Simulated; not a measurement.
Lu4+, 67 electrons, occupied as [Xe] 4f13 (the NIST ground configuration). Method: Dirac Kohn-Sham, PBE, spin-unpolarised, spherical densities, finite nucleus; open shells fill j = l - 1/2 first; Fermi nuclear charge, rms radius 5.37 fm; computed with a radial shooting solver on a logarithmic mesh with Libxc functionals.

Radial electron density D(r) = 4 pi r^2 rho(r):

```
   r/bohr * D(r) (the largest magnitude, 125, reaches the edge; | marks zero)
  0.00323 |               *
 0.004274 |                     *
 0.005656 |                            *
 0.007423 |                                   *
 0.009822 |                                        *
  0.01289 |                                           *
  0.01706 |                                         *
  0.02257 |                                      *
  0.02963 |                                       *
   0.0392 |                                             *
  0.05145 |                                                      *
  0.06808 |                                                      *
  0.09007 |                                             *
   0.1182 |                                           *
   0.1564 |                                                  *
   0.2053 |                                            *
   0.2717 |                           *
   0.3595 |                          *
   0.4718 |                            *
   0.6243 |                   *
   0.8195 |          *
    1.084 |      *
    1.435 |   *
    1.883 |*
    2.491 *
     3.27 *
    4.327 *
```

D(r) has 4 maxima, at r = 0.0133, 0.0594, 0.165, 0.446 bohr, and minima at 0.0259, 0.107, 0.316 bohr, inside which lie 2.03, 11.11, 29.82 electrons.

The run behind this needed 0.19 s of wall time on one thread (processor not recorded).
